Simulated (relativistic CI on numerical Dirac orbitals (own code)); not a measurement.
Lr101+: sensitivity of the levels to the model

Base calculation: Dirac-Coulomb-Breit CI, KLI orbitals optimised for each configuration, model QED (radiative potential, 1s self-energy scaled to tabulated hydrogen-like ionisation energies), unscaled Slater integrals.

CI space: 1s², 1s2s, 1s2p, 1s3s, 1s3p, 1s3d, 1s4s, 1s4p, 1s4d, 1s4f, 1s5s, 1s5p, 1s5d, 1s5f, 1s5g, 1s6s, 1s6p, 1s6d, 2s². Levels of other configurations are missing.

Variants: (1) non-relativistic limit. Shifts of the energy above 1s² ¹S0, in eV, for the lowest level and the first level of each name with at least 55 % of one term (blank where a level changes its place among those of its configuration and J or its character, or is not in the variant):

| Level | Base | Δ(1) |
| --- | --- | --- |
| 1s² ¹S0 | 0 | 0 |
| 1s2s ³S1 | 125523 | -18511 |
| 1s2p ³P°1 | 125651 | -18537 |
| 1s2p ³P°0 | 125840 | -18726 |
| 1s2s ¹S0 | 125881 | -18748 |
| 1s2p ³P°2 | 133385 | -26271 |
| 1s2p ¹P°1 | 133457 | -26249 |
| 1s3s ³S1 | 151258 | -24464 |
| 1s3p ³P°1 | 151286 | -24464 |
| 1s3p ³P°0 | 151333 | -24511 |
| 1s3s ¹S0 | 151352 | -24526 |
| 1s3p ³P°2 | 153594 | -26772 |
| 1s3d ³D2 | 153600 | -26760 |
| 1s3d ³D1 | 153611 | -26772 |

At this charge energies of transitions that change n are usually good to better than 1 %, and those within a shell (Δn = 0) to a few per cent.

Ionisation energy from the two ground configurations alone: base 170116 eV. The NIST ASD value (theoretical) is 170116 eV.

LS names give the leading component of a level, which can be under half, so a name can repeat, a term be missing and a line seem to break the LS rules.

Of two timed runs behind this, the shorter needed 0.18 s of wall time and the longer 1.5 s, on one thread (processor not recorded).
